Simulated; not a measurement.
Results of a calculation; reference values are marked as such.
The germanium ion Ge3+, 29 electrons, occupied as [Ne] 3s2 3p5 3d10 4s1 4p1 (not the ground configuration). Code: a radial shooting solver on a logarithmic mesh with Libxc functionals. Model: scalar-relativistic Kohn-Sham, PBE, spin-unpolarised, spherical densities, finite nucleus; Fermi nuclear charge, rms radius 4.0742 fm.

Radial electron density D(r) = 4 pi r^2 rho(r):

r (bohr)  D(r) (e/bohr)
0.003683          3.459
0.004873          5.525
0.006499          8.716
0.008599          13.14
0.01147           19.15
0.01517           26.09
0.02024           33.18
0.02678           38.11
0.03572           39.09
0.04726           35.88
0.06303           31.89
0.0834            32.92
0.1112            40.29
0.1472            45.62
0.1963            39.68
0.2597            27.48
0.3464            23.22
0.4583            27.33
0.6113            25.74
0.8153            15.61
1.079             6.770
1.439             2.830
1.904             1.500
2.539            0.6194
3.36             0.1417
4.481           0.01272
5.929         0.0003867

D(r) has 3 maxima, at r = 0.0327, 0.150, 0.509 bohr, and minima at 0.0699, 0.330 bohr, inside which lie 2.09, 11.08 electrons.

Run time: the run behind this took 0.11 s of wall time on one thread of Intel Xeon Platinum 8375C. The host was shared with other jobs.
